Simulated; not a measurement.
**One elementary step**

Start structure (C2H5BF2, closed shell), relaxed at PBE0-D4/def2-TZVP:

B1  (-1.439, 0.361, -1.059)
H2  (-2.106, -0.375, -0.403)
F3  (-0.819, -0.069, -2.138)
F4  (-1.383, 1.648, -0.786)
C5  (1.337, 0.147, 0.372)
C6  (0.578, -0.668, 1.089)
H7  (1.893, -0.206, -0.490)
H8  (1.431, 1.199, 0.616)
H9  (0.485, -1.721, 0.846)
H10  (0.023, -0.316, 1.952)
(Å)

The step: BHF₂ ([F][BH][F]) + C₂H₄ (C=C) → C₂H₅BF₂ ([CH3][CH2][B]([F])[F]); bonds formed: B1–C5, H2–C6; bonds broken: B1–H2. Computed with an electronic-structure code (basis: def2-TZVPP and def2-QZVPP); correlated methods freeze the cores. Extrapolation: Hartree–Fock as exp(−7.88 √X), correlation as X^−2.97. Energies below are by CCSD(T) at an estimated basis limit (MP2 extrapolated from triple and quadruple zeta, plus CCSD(T) − MP2 in triple zeta).

What are the electronic barrier and the energy of the step, from the start structure to the end structure? (An estimate is asked for; the value comes from the calculation.)

The calculation gives: Barrier 28.56 kcal/mol; step energy -33.60 kcal/mol (downhill); reverse barrier, their difference, 62.16 kcal/mol. Barrier and step energy count from the start structure, the reverse barrier from the end structure.

The saddle point: One imaginary mode of 705i cm⁻¹.
| pair | start (Å) | saddle (Å) | end (Å) |
| --- | --- | --- | --- |
| B1–C5 | 3.13 | 1.80 | 1.56 |
| H2–C6 | 3.08 | 1.69 | 1.09 |
| B1–H2 | 1.19 | 1.27 | 2.89 |

Zero-point energy (harmonic, PBE0-D4): ZPE is 44.07 kcal/mol at the start and 45.35 kcal/mol at the saddle, so the barrier goes from 28.56 to 29.84 kcal/mol.

No T1 diagnostic of these runs exceeds 0.013.

Labels in which every atom is bracketed show which atoms are joined, not bond orders.

For scale, one of the runs: CCSD(T)/def2-TZVPP, 225 basis functions (an equivalent command: `dft run in.yaml --threads 4`). The run took 96 s on 4 CPU threads (shared host), with 4 GiB of host memory at its peak.
